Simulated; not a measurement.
Relaxation of C$_{2}$H$_{8}$N$_{2}$Si (13 atoms, charge 0, multiplicity 1), to a largest force component of 0.02 eV/Å in at most 40 steps.

The calculation used UKS PBE-D4/STO-3G.

```xyz
13
Properties=species:S:1:pos:R:3
C -1.931 0.138 -0.435
Si -0.345 -0.603 -0.874
N 0.487 -1.128 0.373
C 0.992 0.058 1.009
N 2.228 0.479 0.511
H -1.847 1.227 -0.099
H -2.606 0.210 -1.320
H -2.454 -0.363 0.333
H 0.431 0.197 -1.832
H -0.003 -1.724 1.046
H 0.199 0.808 1.349
H 2.784 -0.343 0.325
H 2.084 1.009 -0.372
```

Question: Where does it end, and by what steps?

Answer: It converged. The force dipped under the threshold on the way, but the program's further checks kept it going. Limits of this set-up: minimal basis. After 23 steps the energy has fallen by 3.540 eV; H13 moved furthest, 1.02 Å. Joined: Si2–C4.

| step | energy less start (eV) | largest force component (eV/Å) | accepted |
| --- | --- | --- | --- |
| 0 | 0.0000 | 6.387 | yes |
| 1 | -1.2454 | 3.376 | yes |
| 2 | -1.8636 | 1.942 | yes |
| 3 | -2.1675 | 1.115 | yes |
| 4 | -2.4062 | 0.774 | yes |
| 5 | -2.5399 | 1.073 | yes |
| 6 | -2.6856 | 1.517 | yes |
| 7 | -2.9042 | 1.887 | yes |
| 8 | -3.1650 | 1.846 | yes |
| 9 | -3.3714 | 1.419 | yes |
| 10 | -3.5039 | 0.596 | yes |
| 11 | -3.4400 | 0.854 | no |
| 12 | -3.5302 | 0.204 | yes |
| 13 | -3.5323 | 0.071 | yes |
| 14 | -3.5309 | 0.227 | no |
| 15 | -3.5347 | 0.033 | yes |
| 16 | -3.5358 | 0.144 | yes |
| 17 | -3.5369 | 0.079 | yes |
| 18 | -3.5384 | 0.055 | yes |
| 19 | -3.5388 | 0.119 | yes |
| 20 | -3.5394 | 0.044 | yes |
| 21 | -3.5397 | 0.005 | yes |
| 22 | -3.5398 | 0.005 | yes |
| 23 | -3.5398 | 0.016 | yes |

```xyz
13
Properties=species:S:1:pos:R:3
C -2.084 0.274 -0.523
Si -0.250 -0.097 -0.707
N 0.558 -1.402 0.294
C 0.924 0.057 0.729
N 2.417 0.293 0.717
H -2.328 1.273 -0.926
H -2.699 -0.465 -1.066
H -2.387 0.255 0.537
H 0.245 -0.075 -2.076
H -0.155 -1.719 1.039
H 0.512 0.401 1.704
H 2.741 -0.165 -0.196
H 2.527 1.336 0.488
```

Whether the end is a true minimum wasn't checked by a vibrational analysis.

The run took 45 s on 1 thread of AMD EPYC 9R45 96-Core Processor (Zen 5), with other jobs on the host, peak memory 0.17 GiB.
